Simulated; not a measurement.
Reactions of CH7FSi2, SMILES `F[SiH2]C[SiH3]`.

Computed with an electronic-structure code on PBE0-D4/def2-TZVP structures; ΔE is electronic, products minus reactants. CCSD(T)/CBS is the MP2 limit (def2-TZVPP, def2-QZVPP) plus CCSD(T) − MP2 in def2-TZVPP, frozen cores. This one scheme is used for every species, atoms too. For atomizations the MP2-based limit and the directly extrapolated one differ by several kJ/mol either way, and by 10 to 25 for some Ge, Se and Sn compounds, so smaller differences from it don't rank the levels. Functionals use def2-TZVPP. Open shells (•) are unrestricted, without spin–orbit coupling. Spin–orbit coupling would lower the free atoms: a little for C, F, Si. def2 core potentials past Kr. For Br, Ga, Sn outer-core shells are correlated without core-valence functions, so the limit isn't a true one: a few kJ/mol of doubt a bond, and 10 to 20 or more in all where bonds break to atoms. Scalar relativity is left out up to krypton. Each species was taken in one conformer, which may not be the lowest.

```csv
reaction,HF/CBS(def2) (kcal/mol),B2PLYP (kcal/mol),r2SCAN-D4 (kcal/mol),CCSD(T)/CBS(def2) (kcal/mol)
`F[SiH2]C[SiH3]` + `O=CO` → `O=CO[SiH2]F` + `C[SiH3]`,-24.1,-20.8,-19.3,-19.9
`F[SiH2]C[SiH3]` → F• + `[SiH2]C[SiH3]`•,119.1,154.5,152.3,158.3
`F[SiH2]C[SiH3]` + HBr → `[SiH3]C[SiH2]Br` + H–F,13.3,10.8,9.7,8.2
`F[SiH2]C[SiH3]` + `C=CCS[SiH3]` → `F[SiH2]S[SiH3]` + `C=CCC[SiH3]`,-14.0,-13.0,-13.0,-13.1
`F[SiH2]C[SiH3]` + `[NH2][SnH3]` → `[SiH3][NH][SnH3]` + `C[SiH2]F`,-16.6,-13.7,-12.5,-13.4
`F[SiH2]C[SiH3]` → `[CH2][SiH3]`• + `F[SiH2]`•,68.3,92.0,89.5,97.4
`F[SiH2]C[SiH3]` + `BC(C)[SiH3]` → `BC([SiH3])[SiH2]F` + `CC[SiH3]`,-3.1,-2.8,-2.8,-3.1
`F[SiH2]C[SiH3]` + `CC(=N)O` → `C/C(O)=N\[SiH3]` + `C[SiH2]F`,-12.3,-11.3,-10.7,-9.8
`F[SiH2]C[SiH3]` + `[GaH2][SiH2][SnH3]` → `[SiH3]C[SiH2][GaH2]` + `F[SiH2][SnH3]`,12.2,8.5,6.8,7.4
`F[SiH2]C[SiH3]` → C• + F• + 7 H• + 2 Si•,694.4,887.8,897.8,901.2
```

Largest T1 diagnostic: 0.016, for `O=CO`.

Wall-clock times of runs on species here (2 to 15 atoms): PBE0-D4/def2-TZVPP single point (24 runs), 0.15 to 7.5 s each on 2 to 4 threads; CCSD(T)/def2-QZVPP single point (5 runs), 0.75 s to 8 min each on 2 threads, plus one NVIDIA H100 GPU for 2 of the runs; PBE0-D4/def2-TZVP relaxation (24 runs), 0.76 s to 2.1 min each on 2 to 4 threads; PBE0-D4/def2-TZVP vibrational analysis (21 runs), 1.2 s to 8.5 min each on 2 to 4 threads. They ran on various AMD EPYC, Arm Neoverse and Intel Xeon processors (where recorded). Some hosts and some GPUs were shared, and the program was a development build.
